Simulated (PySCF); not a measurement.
Structure problem from calculated spectra and properties.

Elements present: C, H and O. Monoisotopic mass: 110.0732 u.

- Dipole: 3.10 D [PBE0/def2-SVPD]
- NMR, other nuclei: isotropic shieldings of nuclei other than C and H, by class: -315 (1 O) ppm [GIAO PBE0/pcSseg-1]
- Rotational structure: rotational constants A, B, C: 3.057, 1.528, 1.134 GHz [GFN2-xTB]
- Polarisability: 86.7 au [PBE0/def2-SVPD]
- 1H NMR: chemical shifts (computed TMS as zero) by class: 6.76 (1 H), 5.91 (1 H), 5.70 (1 H), 5.53 (1 H), 5.46 (1 H), 3.24 (2 H), 2.41 (3 H) ppm [GIAO PBE0/pcSseg-1]
- UV, strongest line: among the 6 lowest singlet transitions: S3 at 5.63 eV (220 nm, f = 0.161) [TDDFT PBE0/def2-SVPD]
- 13C NMR: chemical shifts (computed TMS as zero) by class: 200.5 (1 C), 150.0 (1 C), 149.3 (1 C), 134.9 (1 C), 124.5 (1 C), 44.9 (1 C), 30.7 (1 C) ppm [GIAO PBE0/pcSseg-1]
- UV, first state: lowest singlet excitation: 3.66 eV (339 nm, f = 0.000) [TDDFT PBE0/def2-SVPD]
- Triplet: lowest triplet excitation (Tamm–Dancoff): 3.17 eV [TDA PBE0/def2-SVPD]

Gas-phase values; electronic properties from PySCF, density fitting. Levels stand in brackets. One conformer (not necessarily the lowest) at the GFN2-xTB geometry, without solvent, vibrations or thermal averaging. NMR classes are plain means over equivalent atoms (diastereotopic ones count apart unless rotation or inversion swaps them), as if these changed places fast.

**Question.** Which formula fits the mass and the elements?

**Answer.** C7H10O (calculated 110.0732). No other formula that holds each of these elements comes within 0.0003 u with a fitting electron parity and a possible valence count.

**Question.** Propose a structure and show how it fits.

**Answer.** Numbering: `[CH2:1]=[CH:2][CH2:3][C:4](=[CH2:5])[C:6]([CH3:7])=[O:8]`. Its formula, C7H10O, gives 3 degrees of unsaturation: 0 rings and 3 π bonds in the structure found. 7 carbons fall into 7 classes; from least to most shielded: ketone carbonyl carbon [C6] (200.5 ppm), fully substituted alkene carbon [C4] (150.0 ppm), alkene CH carbon [C2] (149.3 ppm), terminal =CH2 carbon [C5] (134.9 ppm), terminal =CH2 carbon [C1] (124.5 ppm), allylic carbon [C3] (44.9 ppm), methyl carbon next to a carbonyl [C7] (30.7 ppm). Hydrogen classes from least to most shielded: 1 H on a terminal =CH2 carbon, C5 (6.76 ppm), 1 H on an alkene CH carbon, C2 (5.91 ppm), 1 H on a terminal =CH2 carbon, C5 (5.70 ppm), 1 H on a terminal =CH2 carbon, C1 (5.53 ppm), 1 H on a terminal =CH2 carbon, C1 (5.46 ppm), 2 H on an allylic carbon, C3 (3.24 ppm), 3 H on a methyl carbon next to a carbonyl, C7 (2.41 ppm, a mean of values up to 0.8 ppm apart in this geometry). The other shieldings belong to: -315 ppm, ketone oxygen [O8]. S1 is mainly HOMO→LUMO (weight 0.95); the largest Löwdin shares of the orbital it empties are 0.60 on the ketone oxygen, 0.11 on the ketone carbonyl carbon, 0.10 on the methyl carbon next to a carbonyl and 0.09 on the fully substituted alkene carbon, of the orbital it fills 0.23 on a terminal =CH2 carbon, 0.20 on the ketone carbonyl carbon, 0.18 on the ketone oxygen and 0.16 on the fully substituted alkene carbon. The optimised geometry has point group C1 and is an asymmetric top. Structure: `C=CCC(=C)C(C)=O`. Computed isomers that give other values at the same levels: `COC1=CCC(C)=C1` (rotational constant A: 6.064 GHz; this holds for the one conformer computed); `C=CC(C=C)=CCO` (13C chemical shifts (computed TMS as zero) by class: 145.6 (1 C), 143.4 (1 C), 143.1 (1 C), 139.4 (1 C), 128.7 (1 C), 123.4 (1 C), 66.9 (1 C) ppm); `C#CCC(=C)OCC` (13C chemical shifts (computed TMS as zero) by class: 169.3 (1 C), 87.7 (1 C), 86.3 (1 C), 75.5 (1 C), 65.8 (1 C), 28.5 (1 C), 17.3 (1 C) ppm). The assignments are read from this structure; whether some other isomer fits the data as well wasn't checked.

Shape of the structure used: `[CH2:1]=[CH:2][CH2:3][C:4](=[CH2:5])[C:6]([CH3:7])=[O:8]`: C1–C2–C3–C4 -130°, C2–C3–C4–C5 -103°, C3–C4–C6–C7 7°.

Cost: 5 timed runs behind this (inputs of 18 atoms) took 41 to 61 s of wall time each (median 52 s), on one thread of various AMD EPYC, Arm Neoverse and Intel Xeon processors (where recorded). Among them: PBE0/pcSseg-1 NMR shielding (3 runs), 41 to 61 s each; TDDFT PBE0/def2-SVPD, 52 s. This isn't a like-for-like benchmark. Some hosts were shared, so the times are rough.
